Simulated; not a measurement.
The numbers below are computed, except where a source is named.
Species: the chlorine ion Cl15+. Configuration: [He].

Code: a radial shooting solver on a logarithmic mesh with Libxc functionals. Model: non-relativistic Kohn-Sham, LDA (Slater exchange, VWN5 correlation), spin-polarised, spherical densities, point nucleus.

Energy parts (Ry):
part                       energy
total                  -554.49201
kinetic                 554.13917
electron-nucleus      -1131.84337
Hartree                  41.47540
exchange-correlation    -18.26322

Orbitals (lengths in bohr, moments of r in powers of bohr; r(max) is where P^2 peaks):
| orbital | occ. | eigenvalue (Ry) | r(max) |
|---|---|---|---|
| 1s | 2 | -259.4934 | 0.05981 |
| 2s | 0 | -60.21061 | 0.3250 |
| 2p | 0 | -58.62549 | 0.2542 |

The highest occupied level is 1s at -3530.6 eV. Summed over all electrons, <r^2> = 0.02195 bohr^2, which gives a Langevin (diamagnetic) susceptibility term of -0.0174 x 10^-6 cm^3/mol. The electron density at the nucleus is 2994 e/bohr^3. The density falls to 0.001 e/bohr^3 at r = 0.45 bohr. Virial ratio -V/T = 2.00064.

Run time: the calculation behind this needed 0.37 s (wall time) on one thread (processor not recorded).
